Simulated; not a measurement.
All-electron atom: Rf I in [Rn] 5f14 6d2 7s2. All-electron calculation, Dirac Kohn-Sham, relativistic LDA (MacDonald-Vosko exchange, VWN5 correlation), spin-unpolarised, spherical densities, finite nucleus; open shells fill j = l - 1/2 first; Fermi nuclear charge, rms radius 5.95 fm. Program: a radial shooting solver on a logarithmic mesh with Libxc functionals.

Radial electron density D(r) = 4 pi r^2 rho(r):

```
   r/bohr * D(r) (the largest magnitude, 207, reaches the edge; | marks zero)
   0.0018 |                     *
 0.002498 |                             *
 0.003468 |                                    *
 0.004814 |                                           *
 0.006683 |                                             *
 0.009277 |                                            *
  0.01288 |                                        *
  0.01802 |                                        *
  0.02502 |                                                *
  0.03473 |                                                      *
  0.04821 |                                                *
  0.06692 |                                             *
   0.0929 |                                                     *
    0.129 |                                              *
    0.179 |                                    *
   0.2485 |                                         *
    0.345 |                        *
   0.4789 |               *
   0.6648 |             *
   0.9229 |       *
    1.281 |   *
    1.779 | *
    2.469 |*
    3.427 *
    4.758 *
    6.605 *
    9.169 *
```

D(r) has 5 maxima, at r = 0.00685, 0.0350, 0.0998, 0.239, 0.540 bohr, and minima at 0.0151, 0.0618, 0.173, 0.491 bohr, inside which lie 2.15, 10.75, 30.37, 64.05 electrons.

Cost: the calculation behind this took 0.18 s on one thread (processor not recorded).
